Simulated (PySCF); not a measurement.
Two-component Hartree-Fock for Db⁷⁴⁺ (dubnium, charge +74)

Start: [Ar] 3d10 4s2 4p1; 4p3/2 filled at m_j = +3/2. Calculated with PySCF 2.14 in an even-tempered Gaussian basis (15 s from 16 bohr⁻², ratio 2.8; 14 p from 21 bohr⁻², ratio 2.8; 8 d from 37 bohr⁻², ratio 2.8; 4 f from 82 bohr⁻², ratio 3): generalised Hartree-Fock with the X2C-1e Hamiltonian and a Gaussian nucleus; one run each with spin-orbit coupling (SO) screened by Boettger's factors, then bare. This is a chosen level, not necessarily the ground level.

```csv
spinor shell,electrons,"ε, screened SO (eV)","ε, bare SO (eV)",weight of nominal j (bare SO),"rms radius, bare SO (bohr)"
1s1/2,2,-166977.3,-166968.1,1.000,0.0122
2s1/2,2,-37237.6,-37234.7,1.000,0.0499
2p1/2,2,-36248.8,-36417.3,1.000,0.0409
2p3/2,4,-28662.8,-28630.4,1.000,0.0525
3s1/2,2,-13394.1,-13393.3,1.000,0.127
3p1/2,2,-12956.3,-12996.9,1.000,0.119
3p3/2,4,-11056.3,-11047.9,1.000,0.140
3d3/2,4,-10431.5,-10455.8,1.000,0.119
4s1/2,2,-6523.6,-6523.4,1.000,0.263
4p3/2,1,-5713.2,-5710.2,1.000,0.271
```

**Question.** Where does 3d5/2 lie, and what is the 3d spin-orbit splitting (bare SO)?

**Answer.** At -10060.4 eV, 395.46 eV above 3d3/2.

```tsv
quantity	screened SO	bare SO
E (hartree)	-34344.96848	-34355.44607
M_J	3/2	3/2
⟨J²⟩	3.750	3.750
⟨L²⟩	2.313	2.330
⟨S²⟩	1.063	1.080
```

Each row is a mean over spinors that exchange with the open shell spreads, by up to 20.716 eV (4s1/2).

Breit and QED terms are absent; they matter most for the inner s and p1/2 levels.

Densities and radii are taken from the X2C orbitals without a picture-change correction, which distorts them close to the nucleus.
